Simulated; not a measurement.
U+, configuration [Rn] 5f3 7s2 (the NIST ground configuration).

Method: Dirac Kohn-Sham, OLYP, spin-unpolarised, spherical densities, point nucleus; open shells fill j = l - 1/2 first; computed with a radial shooting solver on a logarithmic mesh with Libxc functionals.

Energy parts (eV):
total: -764416.48
kinetic: 938151.33
electron-nucleus: -1973911.72
Hartree: 284617.47
exchange-correlation: -13273.56

Orbitals (lengths in bohr, moments of r in powers of bohr):
orbital  occ.  eigenvalue (eV)      <r>      <r^2>  small-component weight
1s1/2       2        -115832.4  0.01364  0.0002614                1.28e-01
2s1/2       2        -21647.11  0.05649   0.003852                3.01e-02
2p1/2       2        -20868.57  0.04576   0.002656                3.02e-02
2p3/2       4        -17039.75  0.05599   0.003821                2.55e-02
3s1/2       2        -5471.190   0.1471    0.02492                1.03e-02
3p1/2       2        -5118.782   0.1382    0.02240                1.03e-02
3p3/2       4        -4236.258   0.1566    0.02852                8.89e-03
3d3/2       4        -3681.302   0.1350    0.02140                8.79e-03
3d5/2       6        -3502.156   0.1405    0.02302                8.45e-03
4s1/2       2        -1399.606   0.3198     0.1156                3.75e-03
4p1/2       2        -1241.128   0.3182     0.1154                3.64e-03
4p3/2       4        -1010.795   0.3547     0.1429                3.11e-03
4d3/2       4        -759.2228   0.3514     0.1423                2.90e-03
4d5/2       6        -716.8350   0.3624     0.1511                2.78e-03
4f5/2       6        -385.9011   0.3516     0.1449                2.43e-03
4f7/2       8        -374.8426   0.3570     0.1492                2.38e-03
5s1/2       2        -316.4593   0.6672     0.4977                1.20e-03
5p1/2       2        -255.0056   0.6944     0.5415                1.11e-03
5p3/2       4        -200.4619   0.7736     0.6718                9.26e-04
5d3/2       4        -110.7935   0.8674     0.8547                7.33e-04
5d5/2       6        -102.7057   0.8956     0.9113                6.93e-04
6s1/2       2         -55.0082    1.470      2.413                2.93e-04
6p1/2       2         -37.2240    1.640      3.020                2.34e-04
6p3/2       4         -28.1805    1.869      3.924                1.81e-04
5f5/2       3         -10.9647    1.431      2.531                3.02e-04
5f7/2       0         -10.1066    1.474      2.696                2.88e-04
7s1/2       2          -9.5236    3.730      15.60                4.60e-05
6d3/2       0          -8.7892    2.796      9.084                7.99e-05
6d5/2       0          -8.1445    2.935      10.03                7.23e-05
7p1/2       0          -6.2279    4.635      24.21                2.88e-05
7p3/2       0          -5.3132    5.278      31.25                2.22e-05

The highest occupied level is 7s1/2 at -9.524 eV. The configuration is held as typed, so some empty levels lie below it. The density falls to 0.001 e/bohr^3 at r = 4.98 bohr. For comparison, the ionisation energy in NIST's Atomic Spectra Database is 11.6 eV (measured). In exact Kohn-Sham theory the highest level is minus the ionisation energy, but local and semilocal functionals leave it too shallow, through self-interaction and a potential that decays too fast; potentials with the right tail come closer. Summed over all electrons, <r^2> = 84.04 bohr^2, which gives a Langevin (diamagnetic) susceptibility term of -66.6 x 10^-6 cm^3/mol.

Beside tabulated values, note that spin-unpolarised runs miss the spin-polarisation part of the exchange energy of open shells.

Timing: the calculation behind this took 0.33 s on one thread (processor not recorded).
